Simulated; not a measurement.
Program: an electronic-structure code. Geometries: PBE0-D4/def2-TZVP. ΔE: electronic, gas phase. CCSD(T)/CBS adds triple-zeta CCSD(T) − MP2 to the extrapolated MP2 energy (def2 sets, frozen cores). This one scheme is used for every species. Functionals use def2-TZVPP. HSE06 is defined as in plane-wave codes. One conformer a species, not always the lowest.

Consider the hydrogenolysis of the Al–O bond: `C[CH2][Al]([OH])[O]C` + H₂ → `C[CH2][AlH][OH]` + CH₃OH.

```json
{"level": "BLYP-D4", "ΔE (kJ/mol)": "123.8"}
{"level": "ωB97M-V", "ΔE (kJ/mol)": "117.3"}
{"level": "HSE06", "ΔE (kJ/mol)": "106.5"}
{"level": "RPA@PBE/def2-TZVPP", "ΔE (kJ/mol)": "114.3"}
{"level": "CCSD/def2-SVP", "ΔE (kJ/mol)": "114.7"}
{"level": "HF/def2-TZVPP", "ΔE (kJ/mol)": "105.2"}
{"level": "MP2/def2-QZVPP", "ΔE (kJ/mol)": "126.8"}
{"level": "HF/CBS(def2)", "ΔE (kJ/mol)": "105.9"}
```

Problem. What does CCSD(T)/CBS give? (An estimate is asked.)

Solution. The program gave: +119.4 kJ/mol. The listed levels differ from it by 4.4, -2.1, -12.9, -5.1, -4.7, -14.2, 7.4, -13.5 kJ/mol.

Problem. What do rigid-rotor, harmonic-oscillator terms from PBE0-D4/def2-TZVP frequencies (298.15 K, 1 bar) make of the CCSD(T)/CBS value? (Best estimate.)

Solution. Computed: ΔZPE = +14.5 kJ/mol, ΔH = +128.4 kJ/mol, ΔS = 31 J/(mol·K), ΔG = +119.0 kJ/mol. Modes under 50 cm⁻¹ make the entropy rough.

Largest T1 diagnostic among the species: 0.011.

The D4 term adds +9.2 kJ/mol with B3LYP and +5.5 kJ/mol with PBE0; it sums over pairs of atoms, weighted by their polarisabilities, and B3LYP, whose exchange is more repulsive, gets the larger term. Leaving LDA and LC-ωPBE aside and taking each functional with its dispersion term where it has one, the values, not all of them listed here, spread over 15.8 kJ/mol, from B97M-V to BLYP-D4. LDA lies +7.1 kJ/mol from PBE without D4.

B3LYP here is the variant with VWN-RPA as its local correlation; programs differ in this.

CCSD(T)/CBS has its own doubt, a few kJ/mol and more with outer-core shells, so smaller differences from it don't rank the levels.

Wall times of runs on species here (2 to 15 atoms): BLYP-D4/def2-TZVPP single point (4 runs), 0.1 to 3.5 s each on 2 threads, plus one NVIDIA H100 GPU for one of the runs; LC-wPBE/def2-TZVPP single point, 4.5 s on one NVIDIA H100 GPU, with 2 threads; CCSD(T)/def2-TZVPP single point (4 runs), 0.1 to 38 s each on 2 threads, plus one NVIDIA H100 GPU for one of the runs; PBE0-D4/def2-TZVP vibrational analysis (4 runs), 0.15 s to 2.3 min each on 2 threads, plus one NVIDIA H100 GPU for one of the runs. The processor was AMD EPYC 7R13 (where recorded). Some hosts and some GPUs were shared, so the times are rough. The program was a development build.
